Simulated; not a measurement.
V(OiPr)2(OMe)2 (C8H20O4V). Charge 0, multiplicity 2. Geometry PBE-D4/def2-SVP, basis def2-TZVP.

```xyz
33

C     0.924   -1.685   -1.541
C     1.067   -3.191   -1.752
C     2.074   -0.880   -2.146
C    -2.398    1.307   -0.113
C    -1.927    2.181   -1.277
C    -2.403    2.055    1.222
C     2.308    1.663    0.967
C    -0.480   -1.545    3.025
O     0.855   -1.439   -0.133
O    -1.586    0.132   -0.041
O     1.069    1.381    0.356
O    -0.096   -0.336    2.411
V     0.047   -0.060    0.652
H    -0.036   -1.347   -2.003
H     2.005   -3.555   -1.287
H     1.089   -3.437   -2.833
H     0.217   -3.729   -1.287
H     1.935    0.202   -1.947
H     3.039   -1.195   -1.697
H     2.132   -1.030   -3.243
H    -3.433    0.947   -0.323
H    -0.888    2.523   -1.095
H    -2.578    3.071   -1.397
H    -1.945    1.607   -2.225
H    -2.699    1.383    2.051
H    -1.391    2.457    1.444
H    -3.111    2.908    1.193
H     2.336    1.324    2.028
H     2.489    2.761    0.949
H     3.144    1.168    0.420
H    -1.589   -1.617    3.108
H    -0.057   -1.590    4.054
H    -0.113   -2.435    2.462
```

```json
{"run": "A", "HOMO (eV)": "-6.33", "LUMO (eV)": "-1.83"}
{"run": "B", "HOMO (eV)": "-4.25", "LUMO (eV)": "-2.72"}
{"run": "C", "HOMO (eV)": "-3.63", "LUMO (eV)": "-2.61"}
{"run": "D", "HOMO (eV)": "-4.54", "LUMO (eV)": "-2.89"}
```

Single mean-field runs in def2-TZVP are fitted with def2-universal-jkfit.

HOMO and LUMO are taken over both spins.

Task: The runs used B97M-V, PBE, PBE0, r2SCAN. Estimate which is which.

Result: A PBE0 (25 % exact exchange); B r2SCAN (0 % exact exchange); C PBE (0 % exact exchange); D B97M-V (0 % exact exchange). Exact exchange lowers occupied and raises empty levels; among semilocal functionals meta-GGAs tend to open the gap a little, and such runs are hard to tell apart. The gap grows from 1.03 eV (PBE) to 4.50 eV (PBE0).

Cost: 4 timed runs behind this (inputs of 33 atoms) took 6 to 10 s of wall time each, on one NVIDIA H100 GPU, with 2 threads of AMD EPYC 7R13. For example: PBE-D4/def2-TZVP single point, 7 s; B97M-V/def2-TZVP single point, 10 s. Launch command: `dft run in.yaml --threads 2 --pin off --events-out ev --progress --plain --max-ram 32768MiB --backend cuda --devices 0, --max-vram 18GiB`. This isn't a like-for-like benchmark. The hosts and some GPUs were shared, and the program was a development build.
